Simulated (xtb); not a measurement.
Species: Ge16Si10H32 zinc-blende nanodot (charge 0, multiplicity 1).

The numbers are results of GFN2-xTB in xtb, not measurements.

```
xtb start.xyz --ohess tight --gfn 2 --chrg 0 --uhf 0 --iterations 400

# start.xyz
58

Ge    -4.096000    -1.440000     1.442300
Si    -2.859400    -2.864900     2.864900
Ge    -1.438400    -4.097900     1.435500
Si     0.000700    -2.854200    -0.001300
Ge     1.440600    -4.096300    -1.438800
Si     2.863500    -2.861500    -2.864500
Ge     1.438600    -1.436200    -4.097400
Si    -0.001300     0.000100    -2.853900
Ge    -1.439100     1.439300    -4.096000
Si    -2.865200     2.862400    -2.861500
Ge    -4.098400     1.435400    -1.438100
Si    -2.855500    -0.001800     0.001400
Ge    -1.320200    -1.319300    -1.319500
Ge    -1.320200     1.318000     1.319900
Si     0.001600    -0.000400     2.853700
Ge    -1.436800    -1.437600     4.097600
Ge     1.441000     1.437300     4.096100
Si     2.863600     2.863900     2.861900
Ge     1.436700     4.096700     1.438300
Si    -0.002000     2.853800     0.000600
Ge    -1.440900     4.096900    -1.436600
Ge     1.318100     1.320400    -1.319800
Si     2.854500     0.001200    -0.001500
Ge     4.097600    -1.436400    -1.440100
Ge     4.097500     1.438400     1.438100
Ge     1.320600    -1.319300     1.318100
H     -5.081400    -2.240300     0.607800
H     -5.075000    -0.601800     2.246400
H     -3.706300    -3.714600     3.713900
H     -2.245700    -5.071200     0.593700
H     -0.605500    -5.088600     2.230600
H      0.605900    -5.081600    -2.238800
H      2.244600    -5.075300    -0.600300
H      3.712300    -3.709200    -3.713600
H      0.602600    -2.236500    -5.081400
H      2.240400    -0.596900    -5.077400
H     -2.239300     0.603400    -5.080200
H     -0.601300     2.242900    -5.075800
H     -3.714400     3.710600    -3.709700
H     -5.076200     0.595700    -2.242200
H     -5.084200     2.234500    -0.603200
H     -2.206600    -2.206900    -2.206000
H     -2.206000     2.204400     2.208000
H     -2.242700    -0.596800     5.073100
H     -0.602900    -2.234200     5.086200
H      0.605000     2.236200     5.081200
H      2.244500     0.598400     5.075000
H      3.711600     3.713100     3.710200
H      0.599300     5.077400     2.241100
H      2.236600     5.080100     0.601200
H     -2.242400     5.078500    -0.599000
H     -0.604100     5.079000    -2.238400
H      2.204000     2.207900    -2.206600
H      5.079700    -2.237700    -0.602900
H      5.079200    -0.598800    -2.241700
H      5.075700     0.598900     2.241900
H      5.083500     2.237600     0.603300
H      2.208000    -2.206200     2.204100
```

Output:

```
[...]
eigval :     1900.14  1900.21  2143.37  2143.62  2143.93  2146.38
 reduced masses (amu)
   1: 62.49   2: 62.49   3: 62.56   4: 62.45   5: 62.54   6: 62.40   7: 62.29   8: 62.90
   9: 62.89  10: 62.90  11: 61.55  12: 61.56  13: 60.16  14: 60.18  15: 60.19  16: 55.45
  17: 55.45  18: 55.46  19: 62.57  20: 62.57  21: 56.32  22: 56.31  23: 56.30  24: 55.79
  25: 55.79  26: 55.79  27: 52.19  28: 52.21  29: 61.49  30: 61.48  31: 61.47  32: 59.81
  33: 59.81  34: 59.79  35: 64.95  36: 64.96  37: 64.96  38: 62.77  39: 61.62  40: 61.62
  41: 61.62  42: 57.54  43: 71.64  44: 62.74  45: 62.72  46: 62.74  47: 67.58  48: 67.58
  49: 10.30  50: 12.01  51: 12.01  52: 12.00  53: 18.98  54: 19.00  55: 19.15  56: 19.14
  57: 19.12  58: 23.31  59: 23.27  60: 23.25  61: 38.32  62: 37.62  63: 37.62  64: 37.62
  65: 31.20  66: 31.20  67: 31.20  68: 32.74  69: 33.36  70: 36.94  71: 36.18  72: 36.75
  73: 30.44  74: 30.28  75: 30.49  76: 33.13  77: 33.13  78: 33.14  79: 35.60  80: 34.79
  81: 34.55  82: 34.07  83: 33.93  84: 34.05  85: 32.33  86: 32.33  87: 32.34  88: 32.81
  89: 32.80  90: 32.80  91:  8.80  92:  8.81  93:  8.81  94:  6.07  95:  6.07  96:  2.91
  97:  2.91  98:  2.91  99:  7.33 100:  7.34 101:  7.34 102:  2.50 103:  2.52 104:  3.43
 105:  3.40 106:  3.41 107:  3.78 108:  3.77 109:  3.81 110:  1.02 111:  2.29 112:  2.30
 113:  2.31 114:  4.46 115:  4.46 116:  4.46 117:  5.45 118:  5.45 119:  5.44 120:  4.67
 121:  4.67 122:  5.29 123:  5.29 124:  4.80 125:  4.81 126:  4.81 127:  6.60 128:  6.60
 129:  6.60 130:  5.52 131:  2.12 132:  2.12 133:  2.12 134:  2.12 135:  2.12 136:  2.12
 137:  2.07 138:  2.07 139:  2.13 140:  2.13 141:  2.13 142:  2.08 143:  1.94 144:  1.94
 145:  1.94 146:  1.90 147:  1.74 148:  1.74 149:  1.74 150:  1.74 151:  1.74 152:  1.74
 153:  1.74 154:  1.74 155:  1.74 156:  1.74 157:  1.74 158:  1.77 159:  2.06 160:  2.05
 161:  2.05 162:  2.05 163:  2.04 164:  2.04 165:  2.05 166:  2.05 167:  2.05 168:  2.04
 169:  2.04 170:  2.04 171:  1.94 172:  1.94 173:  1.94 174:  1.94
 IR intensities (km·mol⁻¹)
   1:  0.01   2:  0.01   3:  0.01   4:  0.00   5:  0.02   6:  0.00   7:  0.00   8:  0.00
   9:  0.00  10:  0.00  11:  0.00  12:  0.00  13:  2.07  14:  2.11  15:  1.86  16:  0.00
  17:  0.01  18:  0.00  19:  0.00  20:  0.00  21:  0.00  22:  0.00  23:  0.00  24:  6.82
  25:  6.03  26:  6.40  27:  0.00  28:  0.00  29:  0.60  30:  0.49  31:  0.56  32:  0.00
  33:  0.00  34:  0.00  35:  1.00  36:  0.95  37:  0.95  38:  0.00  39:  0.20  40:  0.19
  41:  0.24  42:  0.00  43:  0.00  44:  1.65  45:  1.66  46:  1.64  47:  0.00  48:  0.00
  49:  0.00  50:  0.00  51:  0.02  52:  0.00  53:  0.01  54:  0.01  55:  0.01  56:  0.01
  57:  0.02  58:  7.39  59:  7.40  60:  7.08  61:  0.00  62:  5.14  63:  5.14  64:  5.36
  65:  1.50  66:  1.58  67:  1.51  68:  0.01  69:  0.00  70:  0.00  71:  0.01  72:  0.00
Refinement of some symmetry elements was terminated before convergence was reached.
Some symmetry elements may remain unidentified.
Molecule has the following symmetry elements: 4*(C3) 3*(C2) 3*(S4) 6*(sigma)
It seems to be the Td point group
  73:  0.02  74:  0.01  75:  0.00  76:  1.19  77:  1.18  78:  1.10  79:  0.00  80:  2.97
  81: 10.86  82: 27.12  83: 32.36  84: 27.89  85:  0.07  86:  0.02  87:  0.14  88:156.90
  89:156.11  90:156.38  91:  0.07  92:  0.09  93:  0.08  94:  0.17  95:  0.03  96:  0.01
  97:  0.02  98:  0.01  99:107.10 100:106.55 101:105.48 102:  0.40 103:  0.06 104:  5.28
 105:  4.04 106:  4.78 107: 86.64 108: 85.26 109: 88.28 110:  0.14 111:  0.02 112:  0.02
 113:  0.05 114: 58.77 115: 55.66 116: 55.12 117:  0.25 118:  0.13 119:  0.21 120:  0.01
 121:  0.02 122:  0.01 123:  0.01 124: 36.71 125: 38.90 126: 33.58 127:****** 128:******
 129:****** 130:  0.07 131:  0.04 132:  0.27 133:  0.02 134:167.10 135:180.04 136:168.31
 137:  0.38 138:  0.23 139:****** 140:****** 141:****** 142:  0.06 143:273.44 144:273.58
 145:272.35 146:  0.43 147:  0.63 148:  0.38 149:  0.07 150: 14.64 151: 13.80 152: 13.98
 153:****** 154:****** 155:****** 156: 59.30 157: 26.60 158:  0.18 159:  0.12 160:  0.05
 161:  0.10 162:  0.07 163:  0.04 164:  0.06 165:  0.17 166:  0.05 167:  0.02 168:******
 169:****** 170:****** 171:795.79 172:770.54 173:763.46 174:  5.52
 Raman intensities (Ä⁴*amu⁻¹)
   1:  0.00   2:  0.00   3:  0.00   4:  0.00   5:  0.00   6:  0.00   7:  0.00   8:  0.00
   9:  0.00  10:  0.00  11:  0.00  12:  0.00  13:  0.00  14:  0.00  15:  0.00  16:  0.00
  17:  0.00  18:  0.00  19:  0.00  20:  0.00  21:  0.00  22:  0.00  23:  0.00  24:  0.00
  25:  0.00  26:  0.00  27:  0.00  28:  0.00  29:  0.00  30:  0.00  31:  0.00  32:  0.00
  33:  0.00  34:  0.00  35:  0.00  36:  0.00  37:  0.00  38:  0.00  39:  0.00  40:  0.00
  41:  0.00  42:  0.00  43:  0.00  44:  0.00  45:  0.00  46:  0.00  47:  0.00  48:  0.00
  49:  0.00  50:  0.00  51:  0.00  52:  0.00  53:  0.00  54:  0.00  55:  0.00  56:  0.00
  57:  0.00  58:  0.00  59:  0.00  60:  0.00  61:  0.00  62:  0.00  63:  0.00  64:  0.00
  65:  0.00  66:  0.00  67:  0.00  68:  0.00  69:  0.00  70:  0.00  71:  0.00  72:  0.00
  73:  0.00  74:  0.00  75:  0.00  76:  0.00  77:  0.00  78:  0.00  79:  0.00  80:  0.00
  81:  0.00  82:  0.00  83:  0.00  84:  0.00  85:  0.00  86:  0.00  87:  0.00  88:  0.00
  89:  0.00  90:  0.00  91:  0.00  92:  0.00  93:  0.00  94:  0.00  95:  0.00  96:  0.00
  97:  0.00  98:  0.00  99:  0.00 100:  0.00 101:  0.00 102:  0.00 103:  0.00 104:  0.00
 105:  0.00 106:  0.00 107:  0.00 108:  0.00 109:  0.00 110:  0.00 111:  0.00 112:  0.00
 113:  0.00 114:  0.00 115:  0.00 116:  0.00 117:  0.00 118:  0.00 119:  0.00 120:  0.00
 121:  0.00 122:  0.00 123:  0.00 124:  0.00 125:  0.00 126:  0.00 127:  0.00 128:  0.00
 129:  0.00 130:  0.00 131:  0.00 132:  0.00 133:  0.00 134:  0.00 135:  0.00 136:  0.00
 137:  0.00 138:  0.00 139:  0.00 140:  0.00 141:  0.00 142:  0.00 143:  0.00 144:  0.00
 145:  0.00 146:  0.00 147:  0.00 148:  0.00 149:  0.00 150:  0.00 151:  0.00 152:  0.00
 153:  0.00 154:  0.00 155:  0.00 156:  0.00 157:  0.00 158:  0.00 159:  0.00 160:  0.00
 161:  0.00 162:  0.00 163:  0.00 164:  0.00 165:  0.00 166:  0.00 167:  0.00 168:  0.00
 169:  0.00 170:  0.00 171:  0.00 172:  0.00 173:  0.00 174:  0.00
 output can be read by thermo (or use thermo option).
 writing <g98.out> molden fake output.
 recommended (thermochemical) frequency scaling factor: 1.0
           -------------------------------------------------
          |             Thermodynamic Functions             |
           -------------------------------------------------

td  symmetry found (for desy threshold:  0.10E+00) used in thermo

          ...................................................
          :                      SETUP                      :
          :.................................................:
          :  # frequencies                         168      :
          :  # imaginary freq.                       0      :
          :  linear?                             false      :
          :  only rotor calc.                    false      :
          :  symmetry                               td      :
          :  rotational number                      12      :
          :  scaling factor                  1.0000000      :
          :  rotor cutoff                   50.0000000 cm⁻¹ :
          :  imag. cutoff                  -20.0000000 cm⁻¹ :
          :.................................................:

    mode    ω/cm⁻¹     T·S(HO)/kcal·mol⁻¹    T·S(FR)/kcal·mol⁻¹   T·S(vib)
   ------------------------------------------------------------------------
       1     29.21    -1.75376 ( 10.44%)    -1.21574 ( 89.56%)    -1.27189
       2     30.66    -1.72508 ( 12.39%)    -1.20138 ( 87.61%)    -1.26628
       3     30.69    -1.72455 ( 12.43%)    -1.20111 ( 87.57%)    -1.26619
       4     30.70    -1.72439 ( 12.44%)    -1.20103 ( 87.56%)    -1.26616
       5     37.73    -1.60246 ( 24.49%)    -1.13993 ( 75.51%)    -1.25321
       6     37.75    -1.60219 ( 24.53%)    -1.13979 ( 75.47%)    -1.25320
       7     45.12    -1.49690 ( 39.87%)    -1.08697 ( 60.13%)    -1.25041
       8     45.16    -1.49641 ( 39.95%)    -1.08673 ( 60.05%)    -1.25039
       9     45.20    -1.49586 ( 40.04%)    -1.08645 ( 59.96%)    -1.25037
      10     48.27    -1.45701 ( 46.49%)    -1.06695 ( 53.51%)    -1.24830
      11     48.29    -1.45680 ( 46.53%)    -1.06684 ( 53.47%)    -1.24829
      12     48.30    -1.45666 ( 46.55%)    -1.06677 ( 53.45%)    -1.24828
      13     51.44    -1.41952 ( 52.84%)    -1.04811 ( 47.16%)    -1.24438
      14     51.49    -1.41896 ( 52.94%)    -1.04783 ( 47.06%)    -1.24430
      15     58.42    -1.34463 ( 65.08%)    -1.01045 ( 34.92%)    -1.22792
      16     58.44    -1.34446 ( 65.10%)    -1.01036 ( 34.90%)    -1.22787
      17     58.47    -1.34414 ( 65.15%)    -1.01020 ( 34.85%)    -1.22777
      18     59.71    -1.33180 ( 67.03%)    -1.00399 ( 32.97%)    -1.22373
      19     59.71    -1.33175 ( 67.04%)    -1.00396 ( 32.96%)    -1.22371
      20     59.75    -1.33140 ( 67.09%)    -1.00379 ( 32.91%)    -1.22359
      21     69.80    -1.24003 ( 79.15%)    -0.95773 ( 20.85%)    -1.18118
      22     69.85    -1.23956 ( 79.21%)    -0.95749 ( 20.79%)    -1.18091
      23     79.28    -1.16537 ( 86.34%)    -0.92000 ( 13.66%)    -1.13185
      24     79.28    -1.16532 ( 86.34%)    -0.91997 ( 13.66%)    -1.13181
      25     79.32    -1.16509 ( 86.36%)    -0.91986 ( 13.64%)    -1.13164
      26     82.39    -1.14281 ( 88.06%)    -0.90857 ( 11.94%)    -1.11484
      27     82.44    -1.14249 ( 88.08%)    -0.90841 ( 11.92%)    -1.11459
      28     82.47    -1.14225 ( 88.10%)    -0.90829 ( 11.90%)    -1.11441
      29     88.42    -1.10156 ( 90.72%)    -0.88766 (  9.28%)    -1.08172
      30     88.47    -1.10124 ( 90.74%)    -0.88750 (  9.26%)    -1.08146
      31     88.49    -1.10110 ( 90.75%)    -0.88743 (  9.25%)    -1.08134
      32    114.60    -0.95095 ( 96.50%)    -0.81084 (  3.50%)    -0.94605
      33    127.77    -0.88831 ( 97.71%)    -0.77862 (  2.29%)    -0.88580
      34    127.79    -0.88818 ( 97.71%)    -0.77856 (  2.29%)    -0.88567
      35    127.81    -0.88812 ( 97.71%)    -0.77852 (  2.29%)    -0.88561
      36    136.41    -0.85081 ( 98.23%)    -0.75923 (  1.77%)    -0.84919
      37    151.47    -0.79120 ( 98.83%)    -0.72821 (  1.17%)    -0.79046
      38    158.64    -0.76502 ( 99.02%)    -0.71449 (  0.98%)    -0.76452
      39    158.68    -0.76491 ( 99.02%)    -0.71444 (  0.98%)    -0.76442
      40    158.71    -0.76478 ( 99.02%)    -0.71437 (  0.98%)    -0.76429
      41    176.45    -0.70531 ( 99.36%)    -0.68298 (  0.64%)    -0.70517
      42    176.49    -0.70519 ( 99.36%)    -0.68292 (  0.64%)    -0.70505
      43    210.98    -0.60677 ( 99.69%)    -0.63003 (  0.31%)    -0.60685
      44    213.27    -0.60093 ( 99.70%)    -0.62684 (  0.30%)    -0.60101
      45    213.31    -0.60081 ( 99.70%)    -0.62678 (  0.30%)    -0.60089
      46    213.35    -0.60071 ( 99.70%)    -0.62673 (  0.30%)    -0.60079
      47    223.30    -0.57608 ( 99.75%)    -0.61323 (  0.25%)    -0.57617
      48    223.34    -0.57598 ( 99.75%)    -0.61317 (  0.25%)    -0.57607
      49    225.74    -0.57022 ( 99.76%)    -0.61000 (  0.24%)    -0.57032
      50    225.78    -0.57014 ( 99.76%)    -0.60996 (  0.24%)    -0.57024
      51    225.82    -0.57004 ( 99.76%)    -0.60990 (  0.24%)    -0.57013
      52    227.03    -0.56717 ( 99.77%)    -0.60832 (  0.23%)    -0.56727
      53    227.06    -0.56710 ( 99.77%)    -0.60828 (  0.23%)    -0.56720
      54    227.10    -0.56701 ( 99.77%)    -0.60823 (  0.23%)    -0.56711
      55    267.18    -0.48132 ( 99.88%)    -0.56007 (  0.12%)    -0.48142
      56    273.02    -0.47018 ( 99.89%)    -0.55367 (  0.11%)    -0.47028
      57    273.11    -0.47001 ( 99.89%)    -0.55357 (  0.11%)    -0.47010
      58    273.17    -0.46991 ( 99.89%)    -0.55351 (  0.11%)    -0.47000
   ------------------------------------------------------------------------

   temp. (K)  partition function   enthalpy   heat capacity  entropy
                                   cal/mol     cal/K/mol   cal/K/mol   J/K/mol
 298.15  VIB  0.146E+30            36529.651    191.157    238.140
         ROT  0.136E+08              888.752      2.981     35.621
         INT  0.198E+37            37418.403    194.138    273.761
         TR   0.548E+29             1481.254      4.968     47.719
         TOT                       38899.6569   199.1058   321.4799  1345.0719

       T/K    H(0)-H(T)+PV         H(T)/Eh          T*S/Eh         G(T)/Eh
   ------------------------------------------------------------------------
    298.15    0.619905E-01    0.309404E+00    0.152745E+00    0.156658E+00
   ------------------------------------------------------------------------

         :::::::::::::::::::::::::::::::::::::::::::::::::::::
         ::                  THERMODYNAMIC                  ::
         :::::::::::::::::::::::::::::::::::::::::::::::::::::
         :: total free energy         -64.417498467858 Eh   ::
         ::.................................................::
         :: total energy              -64.574156754209 Eh   ::
         :: zero point energy           0.247413216761 Eh   ::
         :: G(RRHO) w/o ZPVE           -0.090754930410 Eh   ::
         :: G(RRHO) contrib.            0.156658286351 Eh   ::
         :::::::::::::::::::::::::::::::::::::::::::::::::::::

optimized geometry written to: xtbopt.xyz

           -------------------------------------------------
          | TOTAL ENERGY              -64.574156754209 Eh   |
          | TOTAL ENTHALPY            -64.264752988277 Eh   |
          | TOTAL FREE ENERGY         -64.417498467858 Eh   |
          | GRADIENT NORM               0.000657622643 Eh/α |
          | HOMO-LUMO GAP               3.236960964709 eV   |
           -------------------------------------------------

------------------------------------------------------------------------
```

Cost: about 2.2 core-minutes (a rough figure).
